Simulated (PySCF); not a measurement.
**Correlation energy of Fe⁻ (iron, charge -1)**

[Ar] 3d7 4s2, high-spin 4F determinant. Calculation: PySCF 2.14, in dyall-av2z; the non-relativistic Hamiltonian (point nucleus). Frozen: [Ar]; 9 electrons correlated; the 25 highest virtual orbitals of each spin left out.

```tsv
level	correlation energy (mhartree)
CCSD	-236.54
(T)	-14.97
CCSD(T)	-251.51
```

Diagnostics: T1 = 0.094, D1 = 0.3734, largest double amplitude 0.114.

T1 exceeds 0.03, a sign that the reference determinant is poor.

Cost of the coupled-cluster step: of the order of 11 core-seconds, for 9 correlated electrons.
